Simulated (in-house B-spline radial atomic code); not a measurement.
## Ionising the francium ion Fr²⁴⁺ with different functionals

Computed with a radial B-spline atomic code at the basis-set limit: scalar-relativistic (spin-free X2C) Hamiltonian, Fermi nucleus of rms radius 5.6951 fm, spin-polarised at highest spin, spherical fractional occupations for the functionals. The ionisation energy is the difference of two self-consistent energies, [Kr] 4d10 4f14 5s2 5p1 → [Kr] 4d10 4f14 5s2, without Breit or QED terms; ε is the level of the shell that loses the electron (its least bound occupied spin orbital). There is no spin-orbit coupling in this Hamiltonian.

Hybrids are left out here: with spherical fractional occupations of an open shell their exact exchange keeps a self-interaction that integer-occupation calculations don't have.

```
  method      rung  ΔSCF (eV)  -ε(5p) (eV)
LDA PW92       LDA     676.69       662.06
    PW91       GGA     676.02       661.45
    AM05       GGA     675.74       661.33
    BLYP       GGA     676.04       661.41
    TPSS  meta-GGA     674.99       660.73
    SCAN  meta-GGA     676.07       662.37
```

Q: How do they compare with the NIST value?

A: NIST lists 720 eV ± 40 (tabulated theory, ground level to ground level). Errors run from -45.01 to -43.31 eV; all lie within about twice that uncertainty, so the table can't rank the methods.

Run times: 6 timed runs behind this took 0.45 to 0.78 s of wall time each (median 0.51 s), on one thread (processor not recorded).
